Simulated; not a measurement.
All-electron atom: Ti3+ in [Ar] 3d1.

All-electron calculation, scalar-relativistic Kohn-Sham, exchange-only r2SCAN, spin-polarised, spherical densities, finite nucleus; open shells are filled with parallel spins first; meta-GGA in the generalised Kohn-Sham scheme; Fermi nuclear charge, rms radius 3.5921 fm. Program: a radial shooting solver on a logarithmic mesh with Libxc functionals.

Energy parts (hartree):
total: -851.22053
kinetic: 859.20071
electron-nucleus: -2002.04632
Hartree: 332.11616
exchange: -40.49107

Orbitals (lengths in bohr, moments of r in powers of bohr; <r^-3> diverges for s and p1/2; r(max) is where P^2 peaks):
\begin{tabular}{lrrrrr}
orbital & occ. & eigenvalue (hartree) & <r> & r(max) & <r^-3> \\ \hline
1s down & 1 & -180.8917 & 0.06960 & 0.04556 & - \\
1s up & 1 & -180.8911 & 0.06960 & 0.04556 & - \\
2s up & 1 & -21.23909 & 0.3240 & 0.2685 & - \\
2s down & 1 & -21.22036 & 0.3237 & 0.2684 & - \\
2p up & 3 & -17.72676 & 0.2897 & 0.2197 & 264.9 \\
2p down & 3 & -17.71231 & 0.2894 & 0.2197 & 265.3 \\
3s up & 1 & -3.57365 & 0.9940 & 0.8652 & - \\
3s down & 1 & -3.51310 & 0.9952 & 0.8654 & - \\
3p up & 3 & -2.63702 & 1.058 & 0.8953 & 31.39 \\
3p down & 3 & -2.57635 & 1.059 & 0.8959 & 31.28 \\
3d up & 1 & -1.23239 & 1.265 & 0.9314 & 2.560 \\
3d down & 0 & -1.16597 & 1.258 & 0.9323 & 2.590 \\
\end{tabular}

The highest occupied level is 3d up at -33.535 eV. The spin density at the nucleus is -0.2942 e/bohr^3 (1s 0.0116, 2s -0.5022, 3s 0.1965). The density falls to 0.001 e/bohr^3 at r = 2.78 bohr. Spin moment in Bohr magnetons: 1. For comparison, the ionisation energy in NIST's Atomic Spectra Database is 43.267 eV (measured). In exact Kohn-Sham theory the highest level is minus the ionisation energy, but local and semilocal functionals leave it too shallow, through self-interaction and a potential that decays too fast; potentials with the right tail come closer. The electron density at the nucleus is 8533 e/bohr^3 (large components only). Summed over all electrons, <r^2> = 12.99 bohr^2, which gives a Langevin (diamagnetic) susceptibility term of -10.3 x 10^-6 cm^3/mol.

Timing: the calculation behind this took 0.11 s of wall time on one thread (processor not recorded).
